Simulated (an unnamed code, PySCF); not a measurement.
(3S)-3-methyloxolane (C5H10O), SMILES C[C@H]1CCOC1. Atoms are numbered in the order given.

```xyz
16

C     -2.0757     0.6485     0.1751
C     -0.6289     0.4689    -0.2544
C      0.4217     0.7495     0.8252
C      1.6507     0.0494     0.2533
O      1.1605    -1.0590    -0.4976
C     -0.2490    -0.9646    -0.6333
H     -2.2856     1.6936     0.4523
H     -2.7732     0.3734    -0.6326
H     -2.3066     0.0157     1.0487
H     -0.4177     1.1237    -1.1218
H      0.1088     0.2768     1.7740
H      0.5816     1.8223     1.0170
H      2.3453    -0.3157     1.0296
H      2.2196     0.7279    -0.4142
H     -0.5315    -1.2299    -1.6670
H     -0.7532    -1.6833     0.0494
```

Coordinates come from a r2SCAN-D4/def2-SVP optimisation. One conformer was computed; it need not be the lowest.

Two levels are set side by side: PBE-D3(BJ)/def2-SVP (unnamed code) and r2SCAN-D4/def2-SVP (unnamed code). Each level has its own optimised geometry; the coordinates shown are those of the second. Frequencies come from the Hessian of PySCF at each geometry. Differences are taken from unrounded values.

| quantity | r2SCAN-D4 |
|---|---|
| mean bond length (Å) | 1.250 |
| bond C1–C2 (Å) | 1.520 |
| bond C2–C3 (Å) | 1.532 |
| bond C2–C6 (Å) | 1.531 |
| bond C3–C4 (Å) | 1.526 |
| bond C4–O5 (Å) | 1.426 |
| bond O5–C6 (Å) | 1.419 |
| bond C1–H7 (Å) | 1.101 |
| bond C1–H8 (Å) | 1.102 |
| bond C1–H9 (Å) | 1.103 |
| bond C2–H10 (Å) | 1.107 |
| bond C3–H11 (Å) | 1.105 |
| bond C3–H12 (Å) | 1.101 |
| bond C4–H13 (Å) | 1.104 |
| bond C4–H14 (Å) | 1.109 |
| bond C6–H15 (Å) | 1.104 |
| bond C6–H16 (Å) | 1.112 |
| highest harmonic wavenumber (cm⁻¹) | 3126 |
| mean harmonic wavenumber (cm⁻¹) | 1505 |
| zero-point energy (kcal/mol) | 90.34 |

### Question
What does PBE-D3(BJ) give, and how far is it from r2SCAN-D4? (An estimate is asked for; the answer gives what the named calculation found.)

### Answer

```json
[
 {"quantity": "mean bond length (Å)", "PBE-D3(BJ)": "1.257", "PBE-D3(BJ) minus r2SCAN-D4": "0.007"},
 {"quantity": "bond C1–C2 (Å)", "PBE-D3(BJ)": "1.525", "PBE-D3(BJ) minus r2SCAN-D4": "0.005"},
 {"quantity": "bond C2–C3 (Å)", "PBE-D3(BJ)": "1.538", "PBE-D3(BJ) minus r2SCAN-D4": "0.005"},
 {"quantity": "bond C2–C6 (Å)", "PBE-D3(BJ)": "1.537", "PBE-D3(BJ) minus r2SCAN-D4": "0.006"},
 {"quantity": "bond C3–C4 (Å)", "PBE-D3(BJ)": "1.531", "PBE-D3(BJ) minus r2SCAN-D4": "0.005"},
 {"quantity": "bond C4–O5 (Å)", "PBE-D3(BJ)": "1.431", "PBE-D3(BJ) minus r2SCAN-D4": "0.005"},
 {"quantity": "bond O5–C6 (Å)", "PBE-D3(BJ)": "1.424", "PBE-D3(BJ) minus r2SCAN-D4": "0.005"},
 {"quantity": "bond C1–H7 (Å)", "PBE-D3(BJ)": "1.109", "PBE-D3(BJ) minus r2SCAN-D4": "0.007"},
 {"quantity": "bond C1–H8 (Å)", "PBE-D3(BJ)": "1.109", "PBE-D3(BJ) minus r2SCAN-D4": "0.007"},
 {"quantity": "bond C1–H9 (Å)", "PBE-D3(BJ)": "1.111", "PBE-D3(BJ) minus r2SCAN-D4": "0.007"},
 {"quantity": "bond C2–H10 (Å)", "PBE-D3(BJ)": "1.114", "PBE-D3(BJ) minus r2SCAN-D4": "0.006"},
 {"quantity": "bond C3–H11 (Å)", "PBE-D3(BJ)": "1.112", "PBE-D3(BJ) minus r2SCAN-D4": "0.007"},
 {"quantity": "bond C3–H12 (Å)", "PBE-D3(BJ)": "1.108", "PBE-D3(BJ) minus r2SCAN-D4": "0.007"},
 {"quantity": "bond C4–H13 (Å)", "PBE-D3(BJ)": "1.112", "PBE-D3(BJ) minus r2SCAN-D4": "0.008"},
 {"quantity": "bond C4–H14 (Å)", "PBE-D3(BJ)": "1.117", "PBE-D3(BJ) minus r2SCAN-D4": "0.008"},
 {"quantity": "bond C6–H15 (Å)", "PBE-D3(BJ)": "1.112", "PBE-D3(BJ) minus r2SCAN-D4": "0.008"},
 {"quantity": "bond C6–H16 (Å)", "PBE-D3(BJ)": "1.120", "PBE-D3(BJ) minus r2SCAN-D4": "0.008"},
 {"quantity": "highest harmonic wavenumber (cm⁻¹)", "PBE-D3(BJ)": "3059", "PBE-D3(BJ) minus r2SCAN-D4": "-68"},
 {"quantity": "mean harmonic wavenumber (cm⁻¹)", "PBE-D3(BJ)": "1466", "PBE-D3(BJ) minus r2SCAN-D4": "-38"},
 {"quantity": "zero-point energy (kcal/mol)", "PBE-D3(BJ)": "88.04", "PBE-D3(BJ) minus r2SCAN-D4": "-2.30"}
]
```
